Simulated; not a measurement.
`Cl[CH2][ZnH]` + CH₃SH → `C[S][ZnH]` + `CCl` at 500 K and 1 bar (ligand exchange at a Zn–C bond).

Calculated with an electronic-structure code (gas phase, PBE0-D4/def2-TZVP geometries, no zero-point term in ΔE). CBS: MP2 limit from def2 TZ/QZ plus the TZ coupled-cluster correction, frozen cores. This one scheme is used for every species. Scalar relativity is left out up to krypton.

| species | CCSD(T)/CBS energy (Eh) | H − E (kJ/mol) | S (J/(mol·K)) |
| --- | --- | --- | --- |
| `Cl[CH2][ZnH]` | -2277.98947 | 118.4 | 339.9 |
| CH₃SH | -438.22835 | 145.1 | 283.7 |
| `C[S][ZnH]` | -2216.62619 | 152.0 | 357.7 |
| `CCl` | -499.63220 | 119.3 | 258.4 |

H − E and S are ideal-gas, rigid-rotor, harmonic terms from PBE0-D4/def2-TZVP. 1 Eh = 2625.50 kJ/mol, R = 8.31446 J/(mol·K).

Task: By hand: ΔE, ΔH, ΔS and ΔG.

Result: ΔE = (-2216.62619) + (-499.63220) − (-2277.98947) − (-438.22835) = -0.04057 Eh = -106.5 kJ/mol. Δ(H − E) = 152.0 + 119.3 − 118.4 − 145.1 = 7.8, so ΔH = -98.7 kJ/mol. ΔS = 357.7 + 258.4 − 339.9 − 283.7 = -7.5 J/(mol·K). ΔG = -98.7 − 500 × (-7.5)/1000 = -95.0 kJ/mol.

Task: By hand: the equilibrium constant, and the temperature at which ΔG would vanish if ΔH and ΔS stayed fixed.

Result: log₁₀ K = −ΔG/(RT ln 10) = 9.9. ΔG = 0 at ΔH/ΔS = 13160 K, far beyond where these terms or the molecules hold.

The number of gas molecules stays the same, so ΔS is small and ΔH decides. A doubt of 5 kJ/mol in ΔE shifts log₁₀ K by 0.5 here. These are equilibria of isolated gas molecules and say nothing of rates. Largest T1 diagnostic: 0.014 (customary marks: 0.02 for closed shells, 0.045 for open ones).

Wall-clock times of runs on species here (5 to 7 atoms): PBE0-D4/def2-TZVP relaxation (4 runs), 2.7 to 14 s each; PBE0-D4/def2-TZVP vibrational analysis (4 runs), 7.5 to 59 s each. They ran on 2 to 4 threads of Arm Neoverse V2 or Intel Xeon 6975P-C (where recorded). Some hosts were shared with other jobs. The program was a development build.
